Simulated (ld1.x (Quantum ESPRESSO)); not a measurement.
**Logarithmic derivatives: Tm, PAW**

* Element: thulium
* Generator: ld1.x (Quantum ESPRESSO) 7.5
* Type: PAW
* Functional: BLYP
* Relativity: scalar-relativistic
* Frozen core: [Kr] 4d10
* Valence charge: 23
* Reference configuration: 4f13 5s2 5p6 5d0 6s0.5 6p0 (charge +1.5)
* Partial waves: 5s (bound): rcut 1.80, rcutus 2.25 bohr; 6s (bound): rcut 1.80, rcutus 2.25 bohr; 5p (bound): rcut 1.90, rcutus 2.15 bohr; 6p (bound, empty): rcut 1.90, rcutus 2.15 bohr; 5d (bound, empty): rcut 2.30, rcutus 2.55 bohr; 5d channel at 0.05 Ry: rcut 2.30, rcutus 2.55 bohr; 4f (bound): rcut 0.60, rcutus 0.70 bohr; 4f channel at 3.25 Ry: rcut 0.60, rcutus 0.70 bohr
* Local potential: all-electron potential smoothed inside 2.15 bohr (lloc = -1)
* Core correction: a·sin(br)/r model core inside 0.65 bohr
* Augmentation charge: GAUSS, radius 0.45 bohr

The phase is arctan(r·u′/u) with u = r·R(r), unwrapped; energies in Ry, scanned from -7 to 5 Ry. A pole is an energy at which the radial function vanishes at the test radius. The pseudo phase is shifted by a multiple of π to meet the all-electron one at the reference energy, and phase errors are pseudo minus all-electron; the curves can meet again beyond the range given. Levels narrower than the energy grid can be missing from the lists of poles.

| channel | radius (bohr) | reference energy (Ry) | poles, all-electron | poles, pseudo | unbroken range about the reference energy with phases within 0.05 rad | phase error 1 Ry above the reference energy (rad) |
| --- | --- | --- | --- | --- | --- | --- |
| s | 2.75 | -0.90 | -4.64, 2.11 | -4.64, 2.16 | below 5.0 | +0.001 |
| p | 2.75 | -0.59 | -2.56, 3.68 | -2.56, 1.64 | below 0.1 | -0.213 |
| d | 2.75 | -0.73 | 0.18 | 0.18 | below 2.3 | -0.000 |
| f | 2.75 | -0.98 | -0.95, 3.34 | -0.95, 3.34 | the whole range | +0.001 |

The ghost test of this file was not conclusive. Its overlap operator is not positive definite in a basis up to 400 Ry (lowest eigenvalue p -0.75), so the file is unfit for use: the generalised eigenproblem breaks down once the basis is large enough, and its test numbers describe a broken file.

Phases in the f channel:

| E (Ry) | all-electron | pseudo |
| --- | --- | --- |
| -7.00 | 1.434 | 1.434 |
| -6.74 | 1.431 | 1.431 |
| -6.48 | 1.429 | 1.429 |
| -6.22 | 1.426 | 1.426 |
| -5.96 | 1.423 | 1.423 |
| -5.70 | 1.419 | 1.419 |
| -5.44 | 1.416 | 1.416 |
| -5.18 | 1.412 | 1.412 |
| -4.92 | 1.408 | 1.408 |
| -4.66 | 1.404 | 1.404 |
| -4.40 | 1.399 | 1.399 |
| -4.14 | 1.394 | 1.394 |
| -3.88 | 1.389 | 1.389 |
| -3.62 | 1.382 | 1.382 |
| -3.36 | 1.375 | 1.375 |
| -3.10 | 1.368 | 1.368 |
| -2.84 | 1.359 | 1.359 |
| -2.58 | 1.349 | 1.349 |
| -2.32 | 1.337 | 1.337 |
| -2.06 | 1.323 | 1.323 |
| -1.80 | 1.306 | 1.306 |
| -1.54 | 1.281 | 1.281 |
| -1.28 | 1.236 | 1.236 |
| -1.02 | 0.530 | 0.528 |
| -0.76 | -1.834 | -1.834 |
| -0.50 | -1.902 | -1.902 |
| -0.24 | -1.960 | -1.960 |
| 0.02 | -2.031 | -2.030 |
| 0.28 | -2.133 | -2.132 |
| 0.54 | -2.297 | -2.295 |
| 0.80 | -2.590 | -2.587 |
| 1.06 | -3.108 | -3.104 |
| 1.32 | -3.716 | -3.713 |
| 1.58 | -4.116 | -4.114 |
| 1.84 | -4.334 | -4.333 |
| 2.10 | -4.462 | -4.461 |
| 2.36 | -4.545 | -4.545 |
| 2.62 | -4.604 | -4.604 |
| 2.88 | -4.650 | -4.650 |
| 3.14 | -4.687 | -4.687 |
| 3.40 | -4.719 | -4.719 |
| 3.66 | -4.748 | -4.748 |
| 3.92 | -4.777 | -4.777 |
| 4.18 | -4.806 | -4.805 |
| 4.44 | -4.837 | -4.837 |
| 4.70 | -4.873 | -4.872 |
| 4.96 | -4.918 | -4.915 |

Run time: the run behind this took 3.3 s (wall time) on one thread (processor not recorded).
